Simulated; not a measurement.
A geometry optimisation was started from the structure below. [H3O2]+ (intended: SMILES O[OH2+]), every atom displaced at random, sigma 0.10 A.

```xyz
5

O      0.6380    -0.2905     0.3710
O     -0.4468     0.1728    -0.1850
H      1.4285    -0.2622    -0.2334
H     -0.6400     0.9212     0.3206
H     -0.9796    -0.5413    -0.2731
```
Charge +1, spin multiplicity 1.

### Question
Describe the outcome of relaxing it with frozen-core CCSD(T)/def2-TZVP, restricted as run.

### Answer
After 7 energy evaluations the energy has fallen by 21.8 kcal/mol and the intended bonds are there. The end point (Cs): minimum.

Final geometry:
```xyz
5

O      0.7502    -0.3574     0.4438
O     -0.4027     0.1994    -0.2571
H      1.4364    -0.2454    -0.2517
H     -0.7153     0.9353     0.3249
H     -1.0684    -0.5318    -0.2598
```

Bonds are judged by distance (1.2 times the sum of covalent radii, 1.32 for bridging hydrogen, 1.5 where pieces are held stiffly; atoms across a flat four-ring of two O, N, S or halogen bridges, and doubly bridged s-block atoms, are not joined).
